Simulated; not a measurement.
The cluster BC₇⁺. Total charge 1; triplet. Geometry PBE-D4/def2-SVP, that of the neutral doublet; atoms count from 1.

```xyz
8

B     0.832    0.922   -0.812
C    -0.700   -1.860   -0.084
C     0.684    1.974    0.192
C     0.077   -1.163   -0.958
C    -0.783    0.199    1.518
C    -0.853   -0.925    0.846
C    -0.048    1.150    0.898
C     0.791   -0.297   -1.601
```

The charge 1 triplet is spin-contaminated (final ⟨S²⟩ up to 2.19, 2.00 for a pure state). At PBE0-D4/def2-TZVP a singlet of charge 1 lies 0.54 eV below the triplet at the same geometry. The structure comes from a short search, and lower isomers may exist.

Question: Estimate the Mulliken populations from the PBE0/def2-TZVP orbitals of the program.

Answer: 
| atom | charge (e) | spin (α − β) |
| --- | --- | --- |
| B1 | 0.15 | -0.05 |
| C2 | 0.13 | 1.02 |
| C3 | 0.16 | 0.73 |
| C4 | 0.12 | -0.28 |
| C5 | 0.05 | 0.75 |
| C6 | 0.16 | -0.42 |
| C7 | 0.13 | -0.30 |
| C8 | 0.11 | 0.55 |
Mulliken values and Mayer orders depend strongly on the basis.

Question: Where does the spin sit?

Answer: Summed by element: B -0.05, C 2.05, of 2 unpaired in all. Largest on single atoms: C2 1.02, C5 0.75, C3 0.73.

Question: And the Mayer bond orders between bonded heavy atoms (over 0.3)?

Answer: B1–C3 1.30 (1.46 Å); B1–C7 0.47 (1.94 Å); B1–C8 1.33 (1.45 Å); C2–C4 1.38 (1.36 Å); C2–C6 1.56 (1.33 Å); C3–C7 1.74 (1.31 Å); C4–C8 1.87 (1.29 Å); C5–C6 1.73 (1.31 Å); C5–C7 1.43 (1.35 Å). Values over 0.3 also appear between atoms too far apart for a bond (B1–C4 0.30 at 2.22 Å); they arise where an orbital or an unpaired electron spreads over both atoms.
